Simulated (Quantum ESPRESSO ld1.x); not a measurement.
The run below uses ld1.x (Quantum ESPRESSO 7.5).

```
 &input
    atom='No',
    iswitch=1,
    rel=2,
    dft='HCTH',
    config='[Rn] 5f12',
    rel_dist='average',
    verbosity='high',
    lsmall=.true.,
    prefix='ld1',
    max_out_wfc=37,
    file_charge='ld1.rho',
 /
```

Command: `OMP_NUM_THREADS=1 ld1.x < ld1.in > ld1.out`

Output (excerpt):

```
     Program LD1 v.7.5 starts

     --------------------------- All-electron run ----------------------------

     dirac relativistic calculation

     atomic number is102.00
     dft =HCTH   lsd =0 sic =0 latt =0  beta=0.20 tr2=1.0E-14
     Exchange-correlation= HCTH
                           (   0   0   5   5   0   0   0)
     mesh =2155 r(mesh) = 100.18587 a.u. xmin = -8.00 dx = 0.00800
     1 Ry =  13.60569312 eV, c = 137.03599908

     n l j   nl                  e(Ry)          e(Ha)          e(eV)
     Spin orbit split results
     1 0 0.5 1S 1( 2.00)  -11025.644070249   -5512.822035124-150011.5297032
     2 0 0.5 2S 1( 2.00)   -2149.104033432   -1074.552016716 -29240.0499683
     2 1 0.5 2P 1( 2.00)   -2077.682930213   -1038.841465106 -28268.3163554
     2 1 1.5 2P 1( 4.00)   -1600.188853918    -800.094426959 -21771.6784852
     3 0 0.5 3S 1( 2.00)    -562.421506169    -281.210753084  -7652.1344187
     3 1 0.5 3P 1( 2.00)    -530.279742479    -265.139871239  -7214.8234455
     3 1 1.5 3P 1( 4.00)    -417.227983004    -208.613991502  -5676.6758991
     4 0 0.5 4S 1( 2.00)    -154.106932655     -77.053466327  -2096.7316338
     4 1 0.5 4P 1( 2.00)    -139.263897210     -69.631948605  -1894.7818485
     4 1 1.5 4P 1( 4.00)    -108.245772344     -54.122886172  -1472.7587604
     3 2 1.5 3D 1( 4.00)    -369.162219834    -184.581109917  -5022.7078757
     3 2 2.5 3D 1( 6.00)    -347.808896061    -173.904448031  -4732.1811053
     5 0 0.5 5S 1( 2.00)     -38.487529691     -19.243764845   -523.6495180
     5 1 0.5 5P 1( 2.00)     -32.304444199     -16.152222100   -439.5243543
     5 1 1.5 5P 1( 4.00)     -24.091569731     -12.045784866   -327.7825046
     4 2 1.5 4D 1( 4.00)     -85.552583296     -42.776291648  -1164.0021942
     4 2 2.5 4D 1( 6.00)     -80.116594795     -40.058297397  -1090.0418028
     6 0 0.5 6S 1( 2.00)      -8.155174408      -4.077587204   -110.9568004
     5 2 1.5 5D 1( 4.00)     -15.217967871      -7.608983936   -207.0510008
     5 2 2.5 5D 1( 6.00)     -14.006811853      -7.003405927   -190.5723837
     4 3 2.5 4F 1( 6.00)     -50.161936667     -25.080968333   -682.4879167
     4 3 3.5 4F 1( 8.00)     -48.630488177     -24.315244089   -661.6514986
     6 1 0.5 6P 1( 2.00)      -6.230147558      -3.115073779    -84.7654758
     6 1 1.5 6P 1( 4.00)      -4.820129574      -2.410064787    -65.5812038
     5 3 2.5 5F 1( 5.14)      -4.114117675      -2.057058838    -55.9754226
     5 3 3.5 5F 1( 6.86)      -3.920638502      -1.960319251    -53.3430043
     Averaged results
     1 0     1S 1( 2.00)  -11025.644070249   -5512.822035124-150011.5297032
     2 0     2S 1( 2.00)   -2149.104033432   -1074.552016716 -29240.0499683
     2 1     2P 1( 6.00)   -1759.353546016    -879.676773008 -23937.2244419
     3 0     3S 1( 2.00)    -562.421506169    -281.210753084  -7652.1344187
     3 1     3P 1( 6.00)    -454.911902829    -227.455951414  -6189.3917479
     4 0     4S 1( 2.00)    -154.106932655     -77.053466327  -2096.7316338
     4 1     4P 1( 6.00)    -118.585147299     -59.292573649  -1613.4331231
     3 2     3D 1(10.00)    -356.350225570    -178.175112785  -4848.3918134
     5 0     5S 1( 2.00)     -38.487529691     -19.243764845   -523.6495180
     5 1     5P 1( 6.00)     -26.829194554     -13.414597277   -365.0297878
     4 2     4D 1(10.00)     -82.290990195     -41.145495098  -1119.6259594
     6 0     6S 1( 2.00)      -8.155174408      -4.077587204   -110.9568004
     5 2     5D 1(10.00)     -14.491274260      -7.245637130   -197.1638305
     4 3     4F 1(14.00)     -49.286823244     -24.643411622   -670.5813921
     6 1     6P 1( 6.00)      -5.290135568      -2.645067784    -71.9759611
     5 3     5F 1(12.00)      -4.003558147      -2.001779074    -54.4711836

     final scf error:  9.1E-15 reached in  34 iterations

     Etot =  -73654.937498 Ry,  -36827.468749 Ha,-1002126.476596 eV

     Ekin =   97091.088989 Ry,   48545.544495 Ha, 1320991.561764 eV
     Encl = -196261.387104 Ry,  -98130.693552 Ha,-2670272.204834 eV
     Eh   =   26718.930291 Ry,   13359.465145 Ha,  363529.566109 eV
     Exc  =   -1203.569674 Ry,    -601.784837 Ha,  -16375.399634 eV

     normalization and overlap integrals

     s(1S/1S) =  1.000000  <r> =   0.0116  <r2> =    0.0002  r(max) =   0.0066
     LC norm =  0.83611044 + SC norm =  0.16388956 =  1.00000000
     s(2S/2S) =  1.000000  <r> =   0.0477  <r2> =    0.0028  r(max) =   0.0407
     LC norm =  0.96052612 + SC norm =  0.03947388 =  1.00000000
     s(2P/2P) =  1.000000  <r> =   0.0380  <r2> =    0.0019  r(max) =   0.0291
     LC norm =  0.96041140 + SC norm =  0.03958860 =  1.00000000
     s(2P/2P) =  1.000000  <r> =   0.0497  <r2> =    0.0030  r(max) =   0.0388
     LC norm =  0.96818760 + SC norm =  0.03181240 =  1.00000000
     s(3S/3S) =  1.000000  <r> =   0.1251  <r2> =    0.0181  r(max) =   0.1171
     LC norm =  0.98626887 + SC norm =  0.01373113 =  1.00000000
     s(3P/3P) =  1.000000  <r> =   0.1168  <r2> =    0.0161  r(max) =   0.1072
     LC norm =  0.98631524 + SC norm =  0.01368476 =  1.00000000
     s(3P/3P) =  1.000000  <r> =   0.1377  <r2> =    0.0221  r(max) =   0.1278
     LC norm =  0.98862520 + SC norm =  0.01137480 =  1.00000000
     s(4S/4S) =  1.000000  <r> =   0.2694  <r2> =    0.0822  r(max) =   0.2585
     LC norm =  0.99481050 + SC norm =  0.00518950 =  1.00000000
     s(4P/4P) =  1.000000  <r> =   0.2663  <r2> =    0.0809  r(max) =   0.2544
     LC norm =  0.99491973 + SC norm =  0.00508027 =  1.00000000
     s(4P/4P) =  1.000000  <r> =   0.3059  <r2> =    0.1063  r(max) =   0.2914
     LC norm =  0.99581195 + SC norm =  0.00418805 =  1.00000000
     s(3D/3D) =  1.000000  <r> =   0.1180  <r2> =    0.0163  r(max) =   0.0974
     LC norm =  0.98871782 + SC norm =  0.01128218 =  1.00000000
     s(3D/3D) =  1.000000  <r> =   0.1239  <r2> =    0.0179  r(max) =   0.1022
     LC norm =  0.98924912 + SC norm =  0.01075088 =  1.00000000
     s(5S/5S) =  1.000000  <r> =   0.5444  <r2> =    0.3317  r(max) =   0.5226
     LC norm =  0.99816287 + SC norm =  0.00183713 =  1.00000000
     s(5P/5P) =  1.000000  <r> =   0.5598  <r2> =    0.3522  r(max) =   0.5353
     LC norm =  0.99827318 + SC norm =  0.00172682 =  1.00000000
     s(5P/5P) =  1.000000  <r> =   0.6420  <r2> =    0.4629  r(max) =   0.6084
     LC norm =  0.99861791 + SC norm =  0.00138209 =  1.00000000
     s(4D/4D) =  1.000000  <r> =   0.2988  <r2> =    0.1028  r(max) =   0.2778
     LC norm =  0.99602722 + SC norm =  0.00397278 =  1.00000000
     s(4D/4D) =  1.000000  <r> =   0.3100  <r2> =    0.1104  r(max) =   0.2891
     LC norm =  0.99622740 + SC norm =  0.00377260 =  1.00000000
     s(6S/6S) =  1.000000  <r> =   1.1757  <r2> =    1.5417  r(max) =   1.0822
     LC norm =  0.99953296 + SC norm =  0.00046704 =  1.00000000
     s(5D/5D) =  1.000000  <r> =   0.6967  <r2> =    0.5511  r(max) =   0.6383
     LC norm =  0.99884065 + SC norm =  0.00115935 =  1.00000000
     s(5D/5D) =  1.000000  <r> =   0.7240  <r2> =    0.5952  r(max) =   0.6643
     LC norm =  0.99891526 + SC norm =  0.00108474 =  1.00000000
     s(4F/4F) =  1.000000  <r> =   0.2915  <r2> =    0.0986  r(max) =   0.2405
     LC norm =  0.99656941 + SC norm =  0.00343059 =  1.00000000
     s(4F/4F) =  1.000000  <r> =   0.2968  <r2> =    0.1021  r(max) =   0.2444
     LC norm =  0.99665209 + SC norm =  0.00334791 =  1.00000000
     s(6P/6P) =  1.000000  <r> =   1.2885  <r2> =    1.8598  r(max) =   1.1630
     LC norm =  0.99961434 + SC norm =  0.00038566 =  1.00000000
     s(6P/6P) =  1.000000  <r> =   1.5211  <r2> =    2.5896  r(max) =   1.3648
     LC norm =  0.99972394 + SC norm =  0.00027606 =  1.00000000
     s(5F/5F) =  1.000000  <r> =   0.9564  <r2> =    1.0892  r(max) =   0.7672
     LC norm =  0.99935765 + SC norm =  0.00064235 =  1.00000000
     s(5F/5F) =  1.000000  <r> =   0.9822  <r2> =    1.1509  r(max) =   0.7796
     LC norm =  0.99938698 + SC norm =  0.00061302 =  1.00000000

     LC charge = 97.01957711 + SC charge =  0.98042289 = 98.00000000

     ------------------------ End of All-electron run ------------------------
```

Run on one thread of a shared host, so times are rough (Intel(R) Xeon(R) Processor @ 2.60GHz): 0.77 s of CPU time, 1.4 s wall, 34 iterations on 2155 mesh points.
